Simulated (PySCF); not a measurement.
Stretching HAt

Set-up: basis H x2c-TZVPPall, At x2c-TZVPPall; spin-free X2C with a Gaussian nucleus; PySCF 2.14. Energies in eV from H + At in their ground configurations at the same level. State: singlet, closed shell.

All columns are r²SCAN. A positive dipole means H(−)At(+).

```csv
R (Å),E (eV),μ (D),Mulliken charge on H (basis-dependent),HOMO (eV),LUMO (eV),Mayer bond order,⟨S²⟩
1.459,-2.456,-0.26,0.02,-6.74,-0.09,1.08,0.00
1.527,-2.835,-0.22,0.03,-6.73,-0.51,1.07,0.00
1.595,-3.052,-0.18,0.04,-6.71,-0.93,1.06,0.00
1.646,-3.133,-0.16,0.04,-6.70,-1.24,1.05,0.00
1.697,-3.157,-0.14,0.05,-6.70,-1.55,1.05,0.00
1.748,-3.135,-0.13,0.05,-6.69,-1.85,1.04,0.00
1.816,-3.051,-0.12,0.05,-6.69,-2.24,1.04,0.00
1.901,-2.881,-0.10,0.05,-6.68,-2.70,1.03,0.00
2.002,-2.614,-0.10,0.05,-6.68,-3.21,1.03,0.00
2.138,-2.201,-0.10,0.05,-6.68,-3.82,1.02,0.00
```

A fit through these points gives, at Re = 1.697 Å, μ = -0.14 D and dμ/dR = 0.307 D/Å; the reduced mass is 1.003 u.

Problem. How strong is the fundamental in the double-harmonic approximation, I = 42.26·(dμ/dR)²/μred km/mol?

Solution. I = 42.26·(0.307)²/1.003 = 3.97 km/mol at r²SCAN.

These are scalar-relativistic numbers at best; spin–orbit coupling would shift them, the dissociation energy most.
